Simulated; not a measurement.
The numbers below are computed, except where a source is named.
The rutherfordium ion Rf1.75+, 102.25 electrons, occupied as [Rn] 5f14 7s2 6d(up 0.25, down 0) (fractional occupations, a model configuration).

Code: a radial shooting solver on a logarithmic mesh with Libxc functionals. Model: scalar-relativistic Kohn-Sham, PBE, spin-polarised, spherical densities, point nucleus.

Energy parts (eV):
total: -1048297.95
kinetic: 1322767.66
electron-nucleus: -2735223.37
Hartree: 380293.47
exchange-correlation: -16135.71

Orbitals (lengths in bohr, moments of r in powers of bohr; <r^-3> diverges for s and p1/2; r(90%) holds 90 % of the orbital's charge):
orbital  occ.  eigenvalue (eV)  <r^-3>  r(90%)
1s up       1        -158333.0       -  0.0211
1s down     1        -158333.0       -  0.0211
2s up       1        -31126.29       -  0.0739
2s down     1        -31126.29       -  0.0739
2p up       3        -24424.51   81830  0.0752
2p down     3        -24424.51   81830  0.0752
3s up       1        -8165.965       -   0.180
3s down     1        -8165.964       -   0.180
3p up       3        -6358.238   20860   0.194
3p down     3        -6358.238   20860   0.194
3d up       5        -5104.474    2028   0.184
3d down     5        -5104.471    2028   0.184
4s up       1        -2237.215       -   0.373
4s down     1        -2237.212       -   0.373
4p up       3        -1651.327    5845   0.414
4p down     3        -1651.324    5845   0.414
4d up       5        -1173.415   529.7   0.437
4d down     5        -1173.411   529.7   0.437
4f up       7        -702.8016   123.3   0.436
4f down     7        -702.7987   123.3   0.436
5s up       1        -542.1976       -   0.738
5s down     1        -542.1902       -   0.738
5p up       3        -352.4032    1560   0.851
5p down     3        -352.3977    1560   0.851
5d up       5        -185.4841   120.3   0.997
5d down     5        -185.4790   120.3   0.997
5f up       7         -33.5187   16.38    1.47
5f down     7         -33.4888   16.40    1.47
6s up       1         -93.7836       -    1.61
6s down     1         -93.7302       -    1.61
6p up       3         -49.2344   244.7    2.09
6p down     3         -49.1202   245.4    2.08
6d up    0.25         -15.9604   8.419    3.46
6d down     0         -15.7947   8.421    3.47
7s up       1         -18.3795       -    4.10
7s down     1         -18.2286       -    4.11

The highest occupied level is 6d up at -15.960 eV. Summed over all electrons, <r^2> = 63.38 bohr^2, which gives a Langevin (diamagnetic) susceptibility term of -50.2 x 10^-6 cm^3/mol. Spin moment in Bohr magnetons: 0.25.

Timing: the calculation behind this took 0.56 s of wall time on one thread (processor not recorded).
